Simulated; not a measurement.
Born–Oppenheimer molecular dynamics of Cl3GeHO (6 atoms, charge 0, multiplicity 1). It starts from a relaxed structure.

These are results of RKS PBE/def2-SVP, not measurements.

| Item | Value |
| --- | --- |
| ensemble | NVE (velocity Verlet) |
| time step | 0.5 fs |
| steps asked | 300 |
| starting velocities drawn for | 700 K |
| masses | H 3.016 u |
| seed | 898341 |

Frames 10 fs apart, positions in Å, forces in eV/Å.

Velocities at 15 fs (Å/ps):

```
Ge 0.83 -0.78 -1.24
O -6.10 -1.23 -2.49
H -9.07 -11.62 -6.16
Cl 3.35 0.76 -1.25
Cl -0.89 2.95 1.14
Cl -0.64 -0.56 4.30
```

```xyz
6
Properties=species:S:1:pos:R:3:forces:R:3 time_fs=15 energy_less_start_eV=0.195 T=324
Ge -0.019 -0.069 -0.046 1.10 2.22 0.61
O -0.056 -0.108 1.752 0.05 0.01 -0.62
H -0.993 -0.302 1.967 0.04 0.01 0.22
Cl 2.097 0.022 -0.687 -1.03 -0.08 0.31
Cl -1.085 1.790 -0.703 0.53 -0.92 0.19
Cl -1.021 -1.744 -0.743 -0.70 -1.24 -0.71
6
Properties=species:S:1:pos:R:3:forces:R:3 time_fs=25 energy_less_start_eV=0.208 T=297
Ge -0.004 -0.062 -0.055 0.59 1.86 0.09
O -0.122 -0.122 1.716 0.59 0.17 -0.06
H -1.029 -0.406 1.925 -0.25 -0.10 0.15
Cl 2.116 0.029 -0.695 -1.11 -0.08 0.36
Cl -1.086 1.807 -0.689 0.62 -0.99 0.13
Cl -1.036 -1.766 -0.710 -0.45 -0.87 -0.67
6
Properties=species:S:1:pos:R:3:forces:R:3 time_fs=35 energy_less_start_eV=0.166 T=378
Ge 0.018 -0.031 -0.063 -0.49 0.40 -0.34
O -0.171 -0.130 1.681 0.10 0.01 0.74
H -1.052 -0.515 1.907 0.45 0.14 -0.22
Cl 2.105 0.033 -0.693 -0.72 -0.04 0.26
Cl -1.071 1.797 -0.672 0.50 -0.64 -0.05
Cl -1.063 -1.810 -0.694 0.17 0.12 -0.38
6
Properties=species:S:1:pos:R:3:forces:R:3 time_fs=45 energy_less_start_eV=0.197 T=319
Ge 0.034 0.005 -0.074 -1.28 -1.09 0.30
O -0.196 -0.130 1.679 0.43 0.17 0.28
H -1.027 -0.622 1.850 0.17 0.01 -0.13
Cl 2.076 0.037 -0.685 0.00 0.01 0.03
Cl -1.042 1.771 -0.657 0.11 0.07 -0.33
Cl -1.086 -1.852 -0.690 0.58 0.84 -0.15
6
Properties=species:S:1:pos:R:3:forces:R:3 time_fs=55 energy_less_start_eV=0.279 T=161
Ge 0.034 0.027 -0.081 -1.32 -2.03 1.00
O -0.195 -0.120 1.693 0.55 0.27 -0.37
H -0.956 -0.725 1.762 -0.15 -0.22 0.18
Cl 2.046 0.040 -0.676 0.62 0.01 -0.20
Cl -1.012 1.747 -0.650 -0.41 0.88 -0.60
Cl -1.094 -1.872 -0.689 0.70 1.10 -0.01
6
Properties=species:S:1:pos:R:3:forces:R:3 time_fs=65 energy_less_start_eV=0.248 T=220
Ge 0.017 0.023 -0.076 -0.78 -1.84 0.68
O -0.176 -0.107 1.690 -0.22 -0.46 -0.17
H -0.851 -0.835 1.719 0.35 0.30 0.39
Cl 2.032 0.044 -0.672 0.65 -0.02 -0.26
Cl -0.991 1.745 -0.660 -0.57 1.07 -0.65
Cl -1.083 -1.863 -0.689 0.58 0.95 0.00
6
Properties=species:S:1:pos:R:3:forces:R:3 time_fs=75 energy_less_start_eV=0.101 T=505
Ge -0.010 -0.004 -0.062 -0.17 -0.55 -0.26
O -0.158 -0.107 1.680 -0.07 -0.25 0.61
H -0.698 -0.920 1.799 0.10 0.13 0.30
Cl 2.034 0.046 -0.675 0.15 -0.05 -0.12
Cl -0.985 1.770 -0.686 -0.24 0.40 -0.35
Cl -1.057 -1.829 -0.689 0.21 0.33 -0.19
6
Properties=species:S:1:pos:R:3:forces:R:3 time_fs=85 energy_less_start_eV=0.081 T=544
Ge -0.039 -0.037 -0.051 0.52 1.06 -0.04
O -0.141 -0.119 1.701 0.22 0.46 0.42
H -0.521 -0.973 1.965 -0.12 -0.27 0.07
Cl 2.041 0.048 -0.681 -0.37 -0.09 0.05
Cl -0.985 1.806 -0.722 0.15 -0.45 0.08
Cl -1.026 -1.788 -0.695 -0.40 -0.72 -0.58
6
Properties=species:S:1:pos:R:3:forces:R:3 time_fs=95 energy_less_start_eV=0.192 T=330
Ge -0.062 -0.058 -0.039 1.06 2.02 0.90
O -0.121 -0.122 1.751 -0.02 0.04 -0.12
H -0.335 -1.011 2.124 0.08 0.39 -0.48
Cl 2.037 0.047 -0.685 -0.62 -0.11 0.14
Cl -0.981 1.831 -0.755 0.32 -0.93 0.38
Cl -1.005 -1.765 -0.717 -0.82 -1.41 -0.83
6
Properties=species:S:1:pos:R:3:forces:R:3 time_fs=105 energy_less_start_eV=0.159 T=394
Ge -0.071 -0.053 -0.017 0.85 1.48 0.79
O -0.099 -0.107 1.788 -0.08 0.25 -0.56
H -0.141 -1.010 2.174 -0.02 0.17 -0.41
Cl 2.018 0.043 -0.686 -0.52 -0.11 0.15
Cl -0.970 1.832 -0.779 0.28 -0.98 0.52
Cl -1.004 -1.778 -0.759 -0.51 -0.81 -0.48
6
Properties=species:S:1:pos:R:3:forces:R:3 time_fs=115 energy_less_start_eV=0.074 T=558
Ge -0.070 -0.030 0.015 0.19 0.23 -0.44
O -0.080 -0.074 1.793 -0.24 0.51 -0.32
H 0.041 -0.983 2.114 0.02 -0.33 0.05
Cl 1.985 0.036 -0.683 -0.13 -0.11 0.07
Cl -0.951 1.806 -0.789 0.07 -0.62 0.47
Cl -1.017 -1.811 -0.814 0.08 0.32 0.17
6
Properties=species:S:1:pos:R:3:forces:R:3 time_fs=125 energy_less_start_eV=0.157 T=396
Ge -0.065 -0.003 0.040 -0.35 -0.85 -1.52
O -0.072 -0.032 1.789 -0.08 -0.49 0.55
H 0.215 -0.945 2.031 -0.14 0.39 0.18
Cl 1.949 0.026 -0.678 0.42 -0.13 -0.06
Cl -0.930 1.765 -0.786 -0.30 0.09 0.21
Cl -1.028 -1.836 -0.865 0.44 1.00 0.63
```

Of the whole run (150 fs, mean temperature of the second half 403 K): The conserved energy stayed within 0.018 meV per atom of its start (net change 0.007 meV per atom), so the integration is sound. Over the second half the temperature averaged 0.58 of the 700 K drawn at the start: a run that starts near a minimum puts about half its kinetic energy into the potential. A run of 0.15 ps of so small a system gives no equilibrium averages.

The run took 9.7 min on 2 threads of Arm Neoverse V1, on a shared host, peak memory 0.15 GiB.
